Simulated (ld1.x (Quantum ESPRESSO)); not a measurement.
The numbers below are computed, except where a source is named.
Pseudopotentials across the periodic table

Generated with ld1.x 7.5 (TM, RRKJ, ultrasoft, PAW), atompaw 4.2 or ONCVPSP 4.0.1. The cutoff is in Ry: for ld1.x and atompaw files where the sum of valence levels is converged to 10 mRy in a Bessel basis, for ONCV files where the hardest occupied wave has 1 mHa per electron of residual kinetic energy. The error is the largest all-electron minus pseudo excitation energy over each file’s own test configurations (ionisations up to +4, promotions, holes and added fractions of an electron), all of which were solved. The labels leave out finer settings (local radius, basis sizes, second energies), which also bear on the numbers. Spin-polarised tests are not counted. The rows are a selection from randomly drawn settings: files with unsolved tests, undetermined cutoffs or missed reference levels are left out.

A true bound ghost makes a file unfit for plane-wave use even where its test errors are small: the radial tests pick states by their node count and pass the ghost by.

```tsv
element	potential	cutoff (Ry)	largest error (meV)	bound ghosts
N	PAW, PBEsol, scalar-relativistic, rc 1.15/2.00 (sp), local smoothed, core correction yes, reference 2s1.5 2p3.5	18	+12	none
Zr	TM, PBE, fully relativistic, rc 2.15/2.05/2.55 (spd), local d, core correction no, reference 4p6 4d2 5s0 5p0	25	-82	s
Nb	TM, PBE, fully relativistic, rc 2.35/1.40/1.80 (spd), local s, core correction no, reference 4p6 4d3.5 5s0 5p0	55	-507	none
Mo	TM, PBE, scalar-relativistic, rc 1.25/1.30/2.15 (spd), local s, core correction yes, reference 4s2 4p6 4d4 5s0 5p0	100	+208	none
Sn	RRKJ, PBE, scalar-relativistic, rc 2.10/2.65/1.40 (spd), local smoothed, core correction no, reference 4d10 5s2 5p2	80	-224	s
Tm	RRKJ, LDA (PZ), non-relativistic, rc 1.92/2.45/2.85 (spd), local smoothed, core correction no, reference 5s2 5p6 5d0 6s0 6p0	30	+1033	none
Am	TM, PBE, scalar-relativistic, rc 3.20/3.70/3.55 (spd), local smoothed, core correction no, reference 6d1 7s2 7p0	10	+159	none
```

Task: Fill in the row for Cs: TM semilocal, PBE, scalar-relativistic, rc 3.60/2.00/4.20 (spd), local s, core correction yes, reference 5d0 6s1 6p0.

Result: cutoff 6 Ry, largest error -7.2 meV, bound ghosts: p.

Timing: 8 timed runs behind this needed 0.86 to 2 s of wall time each (median 1.3 s), on one thread (processor not recorded).
